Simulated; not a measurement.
Reactions of H4MoN2OS, SMILES `[NH2][Mo]([NH2])(=[O])=[S]`.

Calculated with an electronic-structure code (gas phase, PBE0-D4/def2-TZVP geometries, no zero-point term in ΔE). CCSD(T)/CBS adds triple-zeta CCSD(T) − MP2 to the extrapolated MP2 energy (def2 sets, frozen cores). Functionals use def2-TZVPP. B3LYP here is the variant with VWN-RPA as its local correlation; programs differ in this. Elements past krypton have def2 core potentials. For Ga, Ge, Mo, V, W outer-core shells are correlated without core-valence functions, which leaves a few kJ/mol of doubt a bond. Scalar relativity is left out up to krypton. One conformer a species, not always the lowest.

```json
{"reaction": "`[NH2][Mo]([NH2])(=[O])=[S]` + vanadium oxytrichloride → `[NH2][Mo](=[O])(=[S])[Cl]` + `[NH2][V](=[O])([Cl])[Cl]`", "PBE0-D4 (kJ/mol)": "-36", "r2SCAN-D4 (kJ/mol)": "-34", "PBE-D4 (kJ/mol)": "-32", "B3LYP-D4 (kJ/mol)": "-35", "CCSD(T)/CBS(def2) (kJ/mol)": "-46"}
{"reaction": "`[NH2][Mo]([NH2])(=[O])=[S]` + `[CH3][Al]([NH2])[OH]` → `[NH2][Mo](=[O])([OH])=[S]` + `[CH3][Al]([NH2])[NH2]`", "PBE0-D4 (kJ/mol)": "21", "r2SCAN-D4 (kJ/mol)": "18", "PBE-D4 (kJ/mol)": "18", "B3LYP-D4 (kJ/mol)": "22", "CCSD(T)/CBS(def2) (kJ/mol)": "24"}
{"reaction": "`[NH2][Mo]([NH2])(=[O])=[S]` + `[CH3][W](=[O])([F])=[S]` → `[NH2][Mo](=[O])([F])=[S]` + `[CH3][W]([NH2])(=[O])=[S]`", "PBE0-D4 (kJ/mol)": "-17", "r2SCAN-D4 (kJ/mol)": "-18", "PBE-D4 (kJ/mol)": "-17", "B3LYP-D4 (kJ/mol)": "-17", "CCSD(T)/CBS(def2) (kJ/mol)": "-19"}
{"reaction": "`[NH2][Mo]([NH2])(=[O])=[S]` + `[F][GeH2][Cl]` → `[NH2][Mo](=[O])(=[S])[Cl]` + `[NH2][GeH2][F]`", "PBE0-D4 (kJ/mol)": "-12", "r2SCAN-D4 (kJ/mol)": "-14", "PBE-D4 (kJ/mol)": "-13", "B3LYP-D4 (kJ/mol)": "-13", "CCSD(T)/CBS(def2) (kJ/mol)": "-22"}
{"reaction": "`[NH2][Mo]([NH2])(=[O])=[S]` + `[NH2][W](=[O])([OH])=[S]` → `[NH2][Mo](=[O])([OH])=[S]` + `[NH2][W]([NH2])(=[O])=[S]`", "PBE0-D4 (kJ/mol)": "-3", "r2SCAN-D4 (kJ/mol)": "-3", "PBE-D4 (kJ/mol)": "-3", "B3LYP-D4 (kJ/mol)": "-2", "CCSD(T)/CBS(def2) (kJ/mol)": "-3"}
{"reaction": "`[NH2][Mo]([NH2])(=[O])=[S]` + `CBO[SiH2]F` → `[CH3][Mo]([NH2])(=[O])=[S]` + `NBO[SiH2]F`", "PBE0-D4 (kJ/mol)": "-54", "r2SCAN-D4 (kJ/mol)": "-51", "PBE-D4 (kJ/mol)": "-50", "B3LYP-D4 (kJ/mol)": "-52", "CCSD(T)/CBS(def2) (kJ/mol)": "-58"}
{"reaction": "`[NH2][Mo]([NH2])(=[O])=[S]` + `[NH2][Ga]([F])[Cl]` → `[NH2][Mo](=[O])([F])=[S]` + `[NH2][Ga]([NH2])[Cl]`", "PBE0-D4 (kJ/mol)": "-12", "r2SCAN-D4 (kJ/mol)": "-16", "PBE-D4 (kJ/mol)": "-15", "B3LYP-D4 (kJ/mol)": "-11", "CCSD(T)/CBS(def2) (kJ/mol)": "-13"}
{"reaction": "`[NH2][Mo]([NH2])(=[O])=[S]` + `C=C(C)[SiH2][SiH3]` → `[CH3][Mo]([NH2])(=[O])=[S]` + `C=C(N)[SiH2][SiH3]`", "PBE0-D4 (kJ/mol)": "72", "r2SCAN-D4 (kJ/mol)": "75", "PBE-D4 (kJ/mol)": "72", "B3LYP-D4 (kJ/mol)": "76", "CCSD(T)/CBS(def2) (kJ/mol)": "75"}
```

Largest T1 diagnostic: 0.032, for `[NH2][V](=[O])([Cl])[Cl]`, so its coupled-cluster energy is less sure.

Wall times of runs on species here (5 to 15 atoms): PBE-D4/def2-TZVPP single point (21 runs), 1.5 to 7 s each on 2 to 4 threads; PBE0-D4/def2-TZVPP single point (21 runs), 1.9 to 7.6 s each on 2 to 4 threads; B3LYP-D4/def2-TZVPP single point (21 runs), 2.7 to 11 s each on 2 to 4 threads; PBE0-D4/def2-TZVP relaxation (21 runs), 13 to 90 s each on 2 to 4 threads, plus one NVIDIA H100 GPU for one of the runs; PBE0-D4/def2-TZVP vibrational analysis (18 runs), 28 s to 4.9 min each on 2 to 4 threads, plus one NVIDIA H100 GPU for one of the runs; CCSD(T)/def2-TZVPP single point (21 runs), 3.5 s to 18 min each on 2 to 4 threads, plus one NVIDIA H100 GPU for 3 of the runs. They ran on various AMD EPYC, Arm Neoverse and Intel Xeon processors (where recorded). Some hosts and some GPUs were shared, and the program was a development build.
